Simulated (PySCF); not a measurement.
Isomers of C5H14SSi.

All values: B3LYP/def2-SVPD (PySCF) at PBE0-D3(BJ)/def2-SVP geometries, gas phase, one conformer each. Core orbitals are frozen in the response; Δα² is half the sum of the squared differences of the principal polarisabilities.

**Question.** Rank by polarisability anisotropy Δα, highest first.
A. `[CH3:1][CH2:2][C@@H:3]([CH3:4])[CH2:5][S:6][SiH3:7]` with C1–C2–C3–C4 -63°, C2–C3–C5–S6 173°, C3–C5–S6–Si7 -67°
B. `[CH3:1][CH2:2][CH2:3][CH2:4][CH2:5][S:6][SiH3:7]` with C1–C2–C3–C4 177°, C2–C3–C4–C5 66°, C3–C4–C5–S6 -178°, C4–C5–S6–Si7 -70°
C. `[CH3:1][C:2]([CH3:3])([CH3:4])[CH2:5][S:6][SiH3:7]` with C2–C5–S6–Si7 -177°
D. `[CH3:1][S:2][SiH2:3][C:4]([CH3:5])([CH3:6])[CH3:7]` with C1–S2–Si3–C4 180°

**Answer.** B (6.39 Å³), C (5.68 Å³), D (5.11 Å³), A (4.88 Å³).

All values together:

```csv
SMILES,μ (D),HOMO (eV),LUMO (eV),α (Å³),Δα (Å³),ΔSCF removal energy (eV)
CC(C)CCS[SiH3],1.83,-6.65,-0.13,16.84,5.30,8.83
CCCCCS[SiH3],1.78,-6.66,-0.12,16.92,6.39,8.85
CS[SiH2]C(C)(C)C,0.86,-6.52,-0.14,16.76,5.11,8.76
CC[C@@H](C)CS[SiH3],1.75,-6.65,-0.10,16.65,4.88,8.81
CC(C)(C)CS[SiH3],1.47,-6.61,-0.09,16.87,5.68,8.80
CC[C@H](C)S[SiH2]C,0.91,-6.47,-0.12,16.82,5.31,8.60
```

Conformers: `[CH3:1][CH:2]([CH3:3])[CH2:4][CH2:5][S:6][SiH3:7]` with C1–C2–C4–C5 64°, C2–C4–C5–S6 -178°, C4–C5–S6–Si7 -68°; `[CH3:1][CH2:2][CH2:3][CH2:4][CH2:5][S:6][SiH3:7]` with C1–C2–C3–C4 177°, C2–C3–C4–C5 66°, C3–C4–C5–S6 -178°, C4–C5–S6–Si7 -70°; `[CH3:1][S:2][SiH2:3][C:4]([CH3:5])([CH3:6])[CH3:7]` with C1–S2–Si3–C4 180°; `[CH3:1][CH2:2][C@@H:3]([CH3:4])[CH2:5][S:6][SiH3:7]` with C1–C2–C3–C4 -63°, C2–C3–C5–S6 173°, C3–C5–S6–Si7 -67°; `[CH3:1][C:2]([CH3:3])([CH3:4])[CH2:5][S:6][SiH3:7]` with C2–C5–S6–Si7 -177°; `[CH3:1][CH2:2][C@H:3]([CH3:4])[S:5][SiH2:6][CH3:7]` with C1–C2–C3–C4 -172°, C2–C3–S5–Si6 -144°, C3–S5–Si6–C7 -179°.

Run times: 6 timed runs behind this (TDDFT B3LYP/def2-SVPD; inputs of 21 atoms) needed 4.1 to 5.3 min of wall time each (median 4.4 min), on one thread of Arm Neoverse N1 or Intel Xeon at 2.5 GHz. The hosts were shared, so the times are rough.
